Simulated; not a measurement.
Effect of the nuclear size on neutral tennessine, [Rn] 5f14 6d10 7s2 7p5. All-electron calculation, Dirac Kohn-Sham, BLYP, spin-unpolarised, spherical densities, finite nucleus; open shells are shared between the two j in proportion to 2j + 1; Fermi nuclear charge, rms radius 6.13 fm. Program: a radial shooting solver on a logarithmic mesh with Libxc functionals. The rms radius is varied about that value; shifts are against it.

| rms radius (fm) | total energy shift (eV) | density at nucleus (e/bohr^3) | 1s1/2 shift (meV) | 2s1/2 shift (meV) | 6s1/2 shift (meV) | 6p1/2 shift (meV) | 7s1/2 shift (meV) | 7p1/2 shift (meV) | 7p3/2 shift (meV) |
|---|---|---|---|---|---|---|---|---|---|
| 5.2218 | -1270 | 6.568e+07 | -437000 | -99500 | -565 | -103 | -93.3 | -10.9 | 3.74 |
| 5.8531 | -385 | 5.827e+07 | -133000 | -30200 | -171 | -31.4 | -28.3 | -3.33 | 1.14 |
| 6.1289 | 0 | 5.553e+07 | 0.000 | 0.000 | 0.000 | 0.000 | 0.000 | 0.000 | 0.000 |
| 6.6008 | 657 | 5.137e+07 | 227000 | 51400 | 292 | 53.8 | 48.1 | 5.70 | -1.95 |
| 7.0237 | 1240 | 4.812e+07 | 429000 | 97300 | 552 | 102 | 91.0 | 10.8 | -3.69 |

Slopes of the eigenvalues against <r^2> in GHz/fm^2, as finite differences over the two radii next to the reference (eigenvalue slopes, not the field-shift constants of lines): 1s1/2 9340000, 2s1/2 2120000, 6s1/2 12000, 6p1/2 2210, 7s1/2 1980, 7p1/2 234, 7p3/2 -80.0.

Cost: 5 timed runs behind this took 0.2 s of wall time each, on one thread (processor not recorded).
